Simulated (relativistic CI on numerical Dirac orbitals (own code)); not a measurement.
## Calculated levels, Rn⁵⁷⁺

These numbers are calculated, not measured: Dirac-Coulomb-Breit CI, orbitals from a KLI potential per configuration, model QED (radiative potential, 1s self-energy scaled to tabulated hydrogen-like ionisation energies), unscaled Slater integrals (own radial code, finite nucleus).

CI space (outside the closed core [Ar]): 3d10.4s, 3d10.4p, 3d10.4d, 3d10.4f, 3d10.5s, 3d10.5p, 3d10.5d, 3d10.5f, 3d10.5g, 3d10.6s, 3d9.4s2, 3d10.6p, 3d10.6d, 3d10.6f, 3d9.4s.4p, 3d10.7s, 3d9.4s.4d, 3d10.8s, 3d9.4s.4f, 3d9.4s.5s, 3d9.4s.5p, 3d9.4s.5d, 3d9.4s.5f. Double excitations out of closed p, d and f shells are left out; levels of such configurations are missing from the list, as are those of other unlisted configurations, and high levels can miss mixing partners.

The lowest level is 3d10.4s 2S_1/2, with 100 % of that term; Hund's rules for 3d10.4s give 2S with J = 1/2, in agreement.

```tsv
No.	Configuration	Term	J	E (10³ cm⁻¹)	%	Next component (%)	Landé g
1	3d10.4s	2S	1/2	0.0	100		1.991
2	3d10.4p	2P°	1/2	1039.9	100		0.655
3	3d10.4p	2P°	3/2	2853.1	100		1.326
4	3d10.4d	2D	3/2	4396.3	100		0.792
5	3d10.4d	2D	5/2	4775.8	100		1.193
6	3d10.4f	2F°	5/2	6403.5	100		0.850
7	3d10.4f	2F°	7/2	6511.9	100		1.137
8	3d10.5s	2S	1/2	12110.1	100		1.996
9	3d10.5p	2P°	1/2	12620.4	100		0.660
10	3d10.5p	2P°	3/2	13480.9	100		1.329
11	3d10.5d	2D	3/2	14223.0	100		0.795
12	3d10.5d	2D	5/2	14408.5	100		1.196
13	3d10.5f	2F°	5/2	15135.8	100		0.853
14	3d10.5f	2F°	7/2	15197.0	100		1.139
15	3d10.5g	2G	7/2	15588.3	100		0.885
16	3d10.5g	2G	9/2	15614.7	100		1.108
17	3d10.6s	2S	1/2	18192.2	100		1.998
18	3d9.4s2	2D	5/2	18409.6	100		1.185
19	3d10.6p	2P°	1/2	18477.5	100		0.662
20	3d10.6p	2P°	3/2	18953.7	100		1.331
21	3d9.4s.4p	4P°	5/2	19299.9	29	29 4D°	1.261
22	3d10.6d	2D	3/2	19366.7	100		0.796
23	3d9.4s.4p	2F°	7/2	19381.5	40	37 4F°	1.231
24	3d9.4s.4p	2F°	5/2	19386.3	39	24 2D°	1.135
25	3d9.4s.4p	2P°	3/2	19395.8	37	31 2D°	1.131
26	3d10.6d	2D	5/2	19471.6	100		1.197
27	3d9.4s2	2D	3/2	19511.5	100		0.783
28	3d10.6f	2F°	5/2	19867.1	100		0.854
29	3d10.6f	2F°	7/2	19903.6	100		1.140
30	3d9.4s.4p	4F°	3/2	20405.0	64	16 2D°	0.622
31	3d9.4s.4p	2F°	5/2	20485.5	39	36 4F°	1.006
32	3d9.4s.4p	2P°	3/2	20503.2	28	24 2D°	1.098
33	3d9.4s.4p	4D°	1/2	20512.4	55	38 2P°	0.420
34	3d9.4s.4p	4F°	9/2	21110.1	100		1.321
35	3d9.4s.4p	2D°	5/2	21151.6	43	30 4P°	1.309
36	3d9.4s.4p	2D°	3/2	21153.9	36	34 2P°	1.227
37	3d9.4s.4p	4D°	7/2	21159.4	58	31 2F°	1.308
38	3d9.4s.4p	2P°	1/2	21164.4	81	11 4P°	0.805
39	3d9.4s.4p	2F°	7/2	21318.4	75	13 4F°	1.175
40	3d9.4s.4p	2P°	3/2	21326.7	70	19 2D°	1.212
41	3d9.4s.4p	2D°	5/2	21351.4	68	18 2F°	1.157
42	3d10.7s	2S	1/2	21681.5	100		1.999
43	3d9.4s.4p	4P°	1/2	22202.1	81	13 4D°	2.209
44	3d9.4s.4p	4D°	3/2	22237.6	43	38 4P°	1.340
45	3d9.4s.4p	2F°	7/2	22239.3	54	39 4F°	1.187
```

Energies count from the lowest computed level; ° marks odd parity.

The mean weight of the leading LS term, summed over parents, in these 45 levels is 81 %, and that of the leading jj configuration (from the same eigenvectors) 100 %, so jj coupling describes them better and the LS labels are nominal.

At this charge energies of transitions that change n are usually good to better than 1 %, and those within a shell (Δn = 0) to a few per cent.

LS names give the leading component of a level, which can be under half, so a name can repeat, a term be missing and a line seem to break the LS rules.

Run time: the run behind this took 1.4 s of wall time on one thread of Arm Neoverse V1. The host was shared, so the time is rough.
